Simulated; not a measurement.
Species: Rf XIII. Configuration: [Xe] 4f14 5d10 5f6 6s1.5 6p6 7s0.5 (fractional occupations, a model configuration). Method: scalar-relativistic Kohn-Sham, TASK exchange with Perdew-Wang LDA correlation, spin-polarised, spherical densities, finite nucleus; open shells are filled with parallel spins first (spin-orbit coupling, left out, can overturn this in heavy ions); meta-GGA in the generalised Kohn-Sham scheme; Fermi nuclear charge, rms radius 5.95 fm (estimated from 0.836 A^(1/3) + 0.57 fm); computed with a radial shooting solver on a logarithmic mesh with Libxc functionals. Some entries of the table are withheld. Estimate them.

orbital,occ.,eigenvalue (hartree),<1/r> (bohr^-1)
1s up,1,-5809.297,156.3
1s down,1,-5809.292,156.3
2s up,1,-1150.864,36.94
2s down,1,-1150.859,36.94
2p up,3,-908.7995,28.35
2p down,3,-908.7943,28.35
3s up,1,-309.2713,13.40
3s down,1,-309.1914,13.41
3p up,3,-243.7347,11.05
3p down,3,-243.6473,11.05
3d up,5,-197.3108,10.07
3d down,5,-197.2392,10.07
4s up,1,-91.32712,5.885
4s down,1,-91.27558,5.882
4p up,3,-69.94437,4.973
4p down,3,-69.90171,4.972
4d up,5,-52.18076,4.475
4d down,5,-52.13019,4.475
4f up,7,-34.70770,4.131
4f down,7,-34.62481,4.131
5s up,1,-28.62087,2.760
5s down,1,-28.41376,2.772
5p up,3,-21.56185,2.335
5p down,3,-21.29536,2.346
5d up,5,-15.14919,2.011
5d down,5,-14.83944,2.019
6s up,1,-10.65008,(1)
6s down,0.5,-10.40687,(2)
5f up,6,-8.99929,1.643
6p up,3,-8.35721,1.137
6p down,3,-8.17627,1.118
7s up,0.5,-5.15789,0.7469

Answer. 
(1) 6s up <1/r> (bohr^-1): 1.344
(2) 6s down <1/r> (bohr^-1): 1.324

Cost: the calculation behind this needed 0.36 s on one thread (processor not recorded).
